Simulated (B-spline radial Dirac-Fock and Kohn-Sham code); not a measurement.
Method: Dirac-Fock energy differences between relaxed states, corrected for Breit and QED terms. Computed with a radial B-spline solver. Electron correlation is not included.

**Question.** An atom or ion in its tabulated ground configuration has these computed binding energies (the last is its least bound level). Which is it?

| level | binding energy (eV) |
| --- | --- |
| L2 | 8597.5 |
| L3 | 8204.7 |
| M1 | 3640.3 |

**Answer.** Ba⁴⁵⁺: Z = 56 with 11 electrons, [Ne] 3s1.

**Question.** Identify the element and charge state from the binding energies below (tabulated ground configuration; the least bound level is included).

| level | binding energy (eV) |
| --- | --- |
| L1 | 4683.3 |
| L2 | 4400.5 |
| L3 | 4226.2 |
| M1 | 1485.2 |
| M2 | 1372.1 |
| M3 | 1336.7 |
| M4,5 | 1157.0 |

**Answer.** Ag²³⁺: Z = 47 with 24 electrons, [Ar] 3d6.

**Question.** An atom or ion in its tabulated ground configuration has these computed binding energies (the last is its least bound level). Which is it?

```
level  binding energy (eV)
   L3              21532.7
   M1               7626.7
   O2                561.9
   O3                457.3
   P1                213.2
 O6,7                162.9
   P3                154.7
```

**Answer.** Md⁹⁺: Z = 101 with 92 electrons, [Rn] 5f6.

**Question.** Identify the element and charge state from the binding energies below (tabulated ground configuration; the least bound level is included).

```
level  binding energy (eV)
   2s              23235.5
3p3/2               4696.1
3d5/2               3901.7
4p1/2               1513.6
4d3/2                974.5
5d3/2                233.5
   5f                111.5
```

**Answer.** Pu⁸⁺: Z = 94 with 86 electrons, [Xe] 4f14 5d10 5f3 6s2 6p3.
